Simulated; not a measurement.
Compare A (`[SiH3][C@H]1C[C@@H]1Cl`) with its isomer B (`C[C@H]1[SiH2][C@@H]1Cl`).

Isolated molecules relaxed with PBE0-D4/def2-TZVP; ΔE leaves out vibrations. CBS: MP2 limit from def2 TZ/QZ plus the TZ coupled-cluster correction, frozen cores. DFT in def2-TZVPP. B3LYP here is the variant with VWN-RPA as its local correlation; programs differ in this.

Question: Which isomer does CCSD(T)/CBS put lower? Give the gap. (An estimate is asked.)

Answer: The calculation gave: A, by 4.9 kcal/mol.

Question: Give E(B) − E(A) in kcal/mol with CCSD/def2-TZVPP, PBE0-D4, HF/def2-TZVPP, r2SCAN-D4, PBE-D4, B3LYP-D4, B3LYP. (An estimate is asked.)

Answer: Computed: CCSD/def2-TZVPP 6.4, PBE0-D4 4.8, HF/def2-TZVPP 10.0, r2SCAN-D4 4.4, PBE-D4 3.4, B3LYP-D4 4.8, B3LYP 5.1. None reverses the order clearly.

Largest T1 diagnostic: 0.011.

In def2-TZVPP, CCSD(T) changes the Hartree–Fock value by −4.4 kcal/mol (the triples alone add −0.7 kcal/mol) and MP2 changes it by −4.1 kcal/mol. From PBE to PBE0 (25 % exact exchange), in def2-TZVPP and without D4, E(B) − E(A) moves by +1.4 kcal/mol.

Wall-clock times of runs on species here (12 atoms): PBE-D4/def2-TZVPP single point (2 runs), 2.1 to 3.3 s each; PBE0-D4/def2-TZVP vibrational analysis, 11 min. They ran on 4 threads of Intel Xeon Platinum 8488C (where recorded). Some hosts were shared, and the program was a development build.
